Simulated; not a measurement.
Values are calculated unless marked as measured or tabulated.
Question: Isoelectronic series with 4 electrons, all held in the configuration [He] 2s2, which need not be the ground one along the series. Code: a radial shooting solver on a logarithmic mesh with Libxc functionals. Model: scalar-relativistic Kohn-Sham, SCAN, spin-polarised, spherical densities, finite nucleus; meta-GGA in the generalised Kohn-Sham scheme; Fermi nuclear charge, rms radius of each element as measured or else 0.836 A^(1/3) + 0.57 fm. Total energies (hartree) and orbital eigenvalues (hartree):

ion,E (hartree),2s,1s
Sc17+,-522.26608,-43.41658,-196.4268
Cu25+,-1018.38156,-89.52465,-389.6390
Rb33+,-1686.25652,-152.9289,-651.1917
Rh41+,-2534.03743,-234.5677,-984.1315
I49+,-3572.76644,-335.7245,-1392.591
Pm57+,-4817.1453,-458.1217,-1882.070
Tm65+,-6286.6348,-604.0592,-2459.835
Ir73+,-8007.2709,-776.6362,-3135.588
Np89+,-12355.8136,-1220.293,-4838.074
Md97+,-15100.8244,-1505.753,-5907.928
Ts113+,-22252.9012,-2269.405,-8674.515

Estimate the row of At81+.

Answer: E (hartree) -10014.2568; 2s -980.0858; 1s -3922.399.

Timing: 12 timed runs behind this needed 0.05 to 0.08 s of wall time each (median 0.06 s), on one thread (processor not recorded).
